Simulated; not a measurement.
def2 core potentials replace the inner electrons of In. The geometry has C3v symmetry (within 0.05 Å) and had no frequency check at the DFT level, so a distortion to lower symmetry isn't ruled out.

Cartesian coordinates (Å):
```xyz
56

In    -0.6798    -0.6799    -0.6797
P      0.7747     0.7749     0.7751
P     -2.1740    -2.1742     0.8077
P     -2.1742     0.8068    -2.1743
In    -0.7003     2.2758     2.2751
P      0.8072    -2.1743    -2.1741
In     2.2758    -0.7000     2.2753
In     2.2753     2.2755    -0.6999
In    -3.7944    -0.9047     2.3880
In    -3.7950     2.3869    -0.9051
P     -2.1408     0.5866     3.6320
P     -2.1413     3.6317     0.5855
In    -0.9044    -3.7943     2.3881
In    -0.9048     2.3873    -3.7946
P      0.5867    -2.1406     3.6322
P      0.5861     3.6318    -2.1410
In     2.3874    -3.7948    -0.9048
In     2.3876    -0.9047    -3.7944
P      3.6319    -2.1409     0.5858
P      3.6319     0.5864    -2.1408
P     -5.0143     0.7674     0.7679
In    -0.8030    -0.8028     5.4499
In    -0.8044     5.4498    -0.8045
P      0.7678    -5.0142     0.7682
P      0.7675     0.7673    -5.0142
In     5.4499    -0.8038    -0.8041
H     -2.9831    -2.9834    -0.0556
H     -2.9829    -0.0569    -2.9835
H      0.1841     3.3365     3.3350
H     -0.0564    -2.9830    -2.9833
H      3.3363     0.1846     3.3352
H      3.3355     3.3359     0.1846
H     -4.9386    -1.9180     3.2137
H     -4.9394     3.2121    -1.9186
H     -3.0217     1.4184     4.4011
H     -3.0221     4.4008     1.4174
H     -1.9176    -4.9386     3.2139
H     -1.9182     3.2127    -4.9389
H      1.4185    -3.0213     4.4013
H      1.4180     4.4008    -3.0218
H      3.2128    -4.9392    -1.9181
H      3.2133    -1.9181    -4.9385
H      4.4010    -3.0215     1.4178
H      4.4008     1.4183    -3.0216
H     -6.0795     0.0895     0.0905
H     -5.8342     1.5981     1.5984
H      0.2901     0.2905     6.2433
H     -1.9326    -1.9325     6.1429
H      0.2881     6.2444     0.2885
H     -1.9342     6.1415    -1.9348
H      0.0901    -6.0794     0.0908
H      1.5986    -5.8340     1.5988
H      0.0896     0.0893    -6.0789
H      1.5979     1.5977    -5.8346
H      6.2442     0.2888     0.2890
H      6.1419    -1.9336    -1.9342
```
Charge 0, spin multiplicity 1.

Problem. What is the computed HOMO–LUMO gap, HOMO, LUMO, vertical electron affinity (Delta-SCF), vertical ionisation energy (Delta-SCF), dipole moment and total energy (PBE0-D3(BJ)/def2-SVP // PBE-D3(BJ)/def2-SVP run with an electronic-structure code)?

Solution. 
```json
{
  "HOMO–LUMO gap": "4.93 eV",
  "HOMO": "-6.74 eV",
  "LUMO": "-1.80 eV",
  "vertical electron affinity (Delta-SCF)": "0.94 eV",
  "vertical ionisation energy (Delta-SCF)": "7.63 eV",
  "dipole_moment": "8.88 D",
  "total_energy": "-6925.0206 Ha"
}
```
